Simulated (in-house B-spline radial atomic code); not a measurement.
Settings and results of a run for Hs6+ (with a hole in an inner shell). Computed with a radial B-spline atomic code at the basis-set limit: Dirac-Hartree-Fock, average of the jj configuration, Fermi nucleus of rms radius 5.96664 fm.

In the input, a minus or plus after the letter marks the j = l - 1/2 or j = l + 1/2 subshell.

Command:
```bash
python run_scf.py task.json out
```
Settings (nuclear radius in fm, mass in u):
```
Z                108
configuration    1s2 2s2 2p6 3s1 3p6 3d10 4s2 4p6 4d10 4f-6 4f+7 5s2 5p6 5d10 5f14 6s2 6p6 6d4
hamiltonian      dirac
method           hf
spin_polarised   False
nucleus          fermi
rms_radius       5.96664
atomic_mass      269.13365
speed_of_light   137.035999084
```

Output (hartree, bohr):
```
 radial grid: 68 intervals, B-splines of order 8, outer radius 28.6567 bohr

 iter        energy (Eh)    residual
    1      -42425.357440    3.35e+00
    2      -42443.342096    7.99e-01
    3      -42453.906297    1.71e-01
    4      -42454.303474    7.17e-02
    5      -42454.333836    1.32e-02
    6      -42454.336782    6.01e-03
    7      -42454.337392    3.75e-04
    8      -42454.337393    1.17e-04
    9      -42454.337394    4.25e-06
   10      -42454.337394    3.62e-07

 total energy                    -42454.33739
 kinetic                           58085.9250
 electron-nucleus                -114822.1191
 electron-electron                 14281.8567

 first-order corrections (not in the total)
   Gaunt                            75.8096
   retardation                      -7.7511
   frequency dependence             -2.1877
   self-energy                      70.4485
   Uehling                         -23.3481
   Wichmann-Kroll                    1.4445
   recoil                            0.0435

 orbital      occ     eigenvalue          <r>       <r^2>       <1/r>     <1/r^3>       <r^4>       r_max    small
 1s1/2      2.000     -6423.8163    0.0105176 0.000160026      169.81           - 7.86643e-08    0.005813  1.88e-01
 2s1/2      2.000     -1297.8568    0.0431854  0.00228869     44.8538           - 9.70011e-06     0.03713  4.58e-02
 2p1/2      2.000     -1260.2577    0.0339029  0.00150028     45.1813           -  5.1763e-06     0.02485  4.63e-02
 2p3/2      4.000      -934.9611    0.0465304  0.00264517     27.5269       64318 1.38444e-05     0.03611  3.60e-02
 3s1/2      1.000      -353.7640     0.113824   0.0150248     15.8932           - 0.000348504      0.1063  1.61e-02
 3p1/2      2.000      -335.2387     0.105421   0.0131421     15.9021           -  0.00028029       0.097  1.62e-02
 3p3/2      4.000      -256.2080     0.127778   0.0190439     11.2029     17304.4  0.00056954      0.1188  1.31e-02
 3d3/2      4.000      -229.6804     0.109156   0.0139957     11.0882     3120.84 0.000345167     0.09009  1.30e-02
 3d5/2      6.000      -215.5130     0.115313   0.0154912     10.3358     2150.37 0.000413991     0.09552  1.23e-02
 4s1/2      2.000      -104.1216     0.242688   0.0667528     6.86059           -  0.00636925      0.2345  6.32e-03
 4p1/2      2.000       -95.7428     0.238581   0.0650205     6.74208           -  0.00617362      0.2288  6.19e-03
 4p3/2      4.000       -72.9308     0.278479   0.0882179     5.17018     5107.09   0.0112576       0.268  5.08e-03
 4d3/2      4.000       -59.7939     0.269752   0.0838465     5.00218     899.831    0.010682      0.2537  4.84e-03
 4d5/2      6.000       -55.8094     0.280814   0.0906286     4.72854     598.182   0.0124198      0.2642  4.58e-03
 4f5/2      6.000       -38.6284     0.259037   0.0773458     4.52188     162.952   0.0100574      0.2159  4.25e-03
 4f7/2      7.000       -37.4410      0.26599   0.0817106     4.40041     147.388   0.0114784      0.2208  4.11e-03
 5s1/2      2.000       -29.2364     0.484126    0.262201     3.13659           -   0.0954499      0.4679  2.30e-03
 5p1/2      2.000       -25.4444     0.493288    0.273421     3.02841           -    0.105422       0.473  2.19e-03
 5p3/2      4.000       -19.0524     0.571539    0.366571     2.43073      1399.5      0.1895      0.5464  1.75e-03
 5d3/2      4.000       -13.3841     0.607009    0.417547     2.22897     220.755    0.256503      0.5658  1.52e-03
 5d5/2      6.000       -12.4084      0.63176    0.451958     2.11775     143.778    0.300502      0.5877  1.42e-03
 5f5/2      6.000        -5.6113     0.734565     0.62603     1.76063     28.6309    0.649192      0.6339  1.03e-03
 5f7/2      8.000        -5.3976     0.750464    0.655204     1.73327     26.8429    0.715532      0.6485  1.02e-03
 6s1/2      2.000        -7.5536      1.00219     1.11889     1.38739           -     1.75449      0.9399  6.65e-04
 6p1/2      2.000        -6.1227      1.06472     1.26665     1.29186           -     2.28091      0.9872  5.91e-04
 6p3/2      4.000        -4.7322      1.25973     1.76812     1.03842      276.15     4.42325       1.162  4.24e-04
 6d3/2      1.600        -3.0401      1.52325     2.60385     0.84392     32.7903     9.95036       1.361  2.89e-04
 6d5/2      2.400        -2.9201      1.59115     2.83583    0.800939     20.6915       11.73       1.424  2.63e-04
```

Run time, properties included: 1.4 s on 1 thread of Arm Neoverse V2, on a shared host.

For the Dirac Hamiltonian the kinetic term is c α·p + (β - 1)c².
